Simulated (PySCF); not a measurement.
Cartesian coordinates in Å; atom numbers follow the order of the lines, from 1:
```xyz
15

Co   -0.0003   -0.0170   -0.6608
C     1.1952    0.0803    1.0331
C     0.4256   -1.1224    1.0827
C    -0.9389   -0.7535    1.0589
C    -1.0140    0.6801    1.0267
C     0.3040    1.1941    1.0364
H     2.2824    0.1365    1.0078
H     0.8228   -2.1355    1.0885
H    -1.7897   -1.4326    1.0484
H    -1.9312    1.2653    0.9871
H     0.5890    2.2436    0.9967
C     1.1985   -0.0333   -1.8676
S     2.3081   -0.0472   -2.9513
C    -1.1928   -0.0511   -1.8742
S    -2.2913   -0.0833   -2.9685
```

[PySCF 2.14: GIAO B3LYP/pcSseg-1 (pcSseg-2 on Co) shieldings; PBE0-D3(BJ)/def2-SVP geometry; non-relativistic Hamiltonian; no solvent; fast rotation and ring inversion assumed for equivalent nuclei; single conformer]

δ = σ(ref) − σ, references computed at the same level: ¹³C and ¹H against TMS; [Co(CN)6]3- for ⁵⁹Co; ³³S against CS2.

| atoms | nucleus | count | δ (ppm) |
| --- | --- | --- | --- |
| H7/H8/H9/H10/H11 | ¹H | 5 | 4.59 |
| S13/S15 | ³³S | 2 | ? |
| C2/C3/C4/C5/C6 | ¹³C | 5 | 89.9 |
| Co1 | ⁵⁹Co | 1 | -2840 |
| C12/C14 | ¹³C | 2 | ? |

Complete the table.

Results:


- C12/C14: 365.4 ppm, carbon bonded to Co, S
- S13/S15: 389 ppm, sulfur bonded to C

Shifts are as computed, not scaled to solution data. Of 1211 compounds with measured shifts, 218 miss one by over three times the rms of a fit or turn the order of signals round; such compounds aren't used in these exercises.

Run time: a run of the B3LYP/pcSseg-1 Co:pcSseg-2 NMR shielding calculation behind this (15 atoms in its input) took 50 s of wall time on 2 threads of Intel Xeon 6975P-C, with a peak memory of 2.2 GiB. The host was shared with other jobs.
